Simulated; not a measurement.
`C[Si]([SiH3])(Cl)Cl` + H₂S → `C[Si](S)(Cl)Cl` + SiH₄  (cleavage of the Si–Si bond)

Calculated with an electronic-structure code (gas phase, PBE0-D4/def2-TZVP geometries, no zero-point term in ΔE). CCSD(T)/CBS is the MP2 limit (def2-TZVPP, def2-QZVPP) plus CCSD(T) − MP2 in def2-TZVPP, frozen cores. This one scheme is used for every species. Functionals use def2-TZVPP. B3LYP here is the variant with VWN-RPA as its local correlation; programs differ in this. HSE06 is defined as in plane-wave codes. One conformer a species, not always the lowest.

```
             level  ΔE (kJ/mol)  difference from CCSD(T)/CBS
       LDA (SPW92)        -55.1                          7.4
            PBE-D4        -53.2                          9.3
         revPBE-D4        -56.2                          6.3
           BLYP-D4        -58.4                          4.1
         r2SCAN-D4        -62.0                          0.5
            B97M-V        -62.5                          0.0
           PBE0-D4        -56.4                          6.1
          B3LYP-D4        -60.1                          2.4
        r2SCANh-D4        -62.4                          0.1
        r2SCAN0-D4        -63.1                         -0.6
          HSE06-D4        -56.4                          6.1
          BHLYP-D4        -63.5                         -1.0
      CAM-B3LYP-D4        -61.7                          0.8
           ωB97X-V        -61.1                          1.4
           ωB97M-V        -66.7                         -4.2
            B2PLYP        -64.1                         -1.6
          PBE-QIDH        -64.0                         -1.5
               PBE        -52.9                          9.6
              BLYP        -56.5                          6.0
            r2SCAN        -62.2                          0.3
              PBE0        -56.5                          6.0
             B3LYP        -59.3                          3.2
           r2SCANh        -62.7                         -0.2
             HSE06        -56.5                          6.0
             BHLYP        -63.8                         -1.3
         CAM-B3LYP        -61.9                          0.6
           LC-ωPBE        -59.4                          3.1
       HF/def2-SVP        -64.5                         -2.0
      MP2/def2-SVP        -67.7                         -5.2
     CCSD/def2-SVP        -59.7                          2.8
     HF/def2-TZVPP        -67.1                         -4.6
    MP2/def2-TZVPP        -71.4                         -8.9
SCS-MP2/def2-TZVPP        -69.3                         -6.8
   CCSD/def2-TZVPP        -61.1                          1.4
CCSD(T)/def2-TZVPP        -61.6                          0.9
     HF/def2-QZVPP        -66.9                         -4.4
    MP2/def2-QZVPP        -71.9                         -9.4
SCS-MP2/def2-QZVPP        -69.6                         -7.1
      HF/CBS(def2)        -66.9                         -4.4
    CCSD/CBS(def2)        -62.0                          0.5
       CCSD(T)/CBS        -62.5                            0
```

Largest T1 diagnostic among the species: 0.011.

From BLYP to BHLYP (50 % exact exchange), in def2-TZVPP and without D4, ΔE moves by −7.2 kJ/mol. Leaving LDA and LC-ωPBE aside and taking each functional with its dispersion term where it has one, the values spread over 13.5 kJ/mol, from ωB97M-V to PBE-D4.

CCSD(T)/CBS has its own doubt, a few kJ/mol and more with outer-core shells, so smaller differences from it don't rank the levels.

Wall times of runs on species here (3 to 11 atoms): BLYP-D4/def2-TZVPP single point (4 runs), 0.2 to 2.7 s each on 2 to 4 threads; PBE0-D4/def2-TZVPP single point (4 runs), 0.25 to 4.7 s each on 2 to 4 threads; r2SCAN-D4/def2-TZVPP single point (4 runs), 0.45 to 6.5 s each on 2 to 4 threads; wB97X-V/def2-TZVPP single point (4 runs), 0.45 to 11 s each on 2 to 4 threads; CCSD(T)/def2-QZVPP single point (2 runs), 8 to 12 s each on 2 threads; PBE0-D4/def2-TZVP vibrational analysis (4 runs), 2.9 s to 3.2 min each on 2 to 4 threads. The processor was Arm Neoverse V2 (where recorded). Some hosts were shared, and the program was a development build.
